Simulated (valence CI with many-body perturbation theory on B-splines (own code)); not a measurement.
Level structure of Fr5+

Computed by valence CI with perturbative core correlation (CI+MBPT): four valence electrons over a frozen Dirac-Fock core [Xe] 4f14 5d10, radial functions for each j: 11 s, 11 p, 10 d, 8 f, 5 g, 2 h, with the one-electron correlation potential Σ1 (screened to all orders), the two-electron term Σ2, the three-electron term Σ3, Breit, model QED; selected single and double excitations, second order for the rest, scaled by the run's own slope (own B-spline code, finite nucleus).

With an open or low-lying f shell, different configurations can be misplaced against each other by up to about 5,000 cm⁻¹. No measured levels were compared; by estimate levels hold to about 250 cm⁻¹ or 0.2 % of their energy and the worst to 1 %, as in measured heavy ions of charge 2 to 7; those with d or f electrons hold less well. The list stops below the first excitations out of the core.

Levels 46 to 52 of 52, with energies above the lowest level, (6s^2 6p1/2^2) J=0. "Leading %" is the weight of the configuration and term that name the level; weights of strongly mixed levels are sums over their largest components and can fall short. In the jj column 3d3/2^4 stands for four electrons in 3d with j = 3/2.

```
No.  Configuration  Term  J  E (eV)  Leading %    Second component               Leading jj
 46      6s2 6p 7p    3D  2  36.220         54   26 % 6s2 6p 7p 1D  6s^2 6p1/2 7p3/2 (96 %)
 47         6s 6p3   1P°  1  36.548         35  19 % 6s2 6p 6d 1P°        6s 6p3/2^3 (57 %)
 48      5f 6s 6p2   5G°  2  38.219         58  22 % 5f 6s 6p2 3F°  5f5/2 6s 6p1/2^2 (83 %)
 49      5f 6s 6p2   5G°  3  38.453         38  19 % 5f 6s 6p2 5F°  5f5/2 6s 6p1/2^2 (61 %)
 50      6s 6p2 6d    5F  1  38.671         60   22 % 6s 6p2 6d 3D  6s 6p1/2^2 6d3/2 (85 %)
 51      5f 6s 6p2   5D°  4  38.878         29  23 % 5f 6s 6p2 5F°  5f7/2 6s 6p1/2^2 (84 %)
 52      6s 6p2 6d    5F  2  38.890         34   16 % 6s 6p2 6d 5D  6s 6p1/2^2 6d3/2 (76 %)
```

Run time: the calculation behind this took 4.3 min of wall time on one thread of Intel Xeon at 2.3 GHz. The host was shared with other jobs.
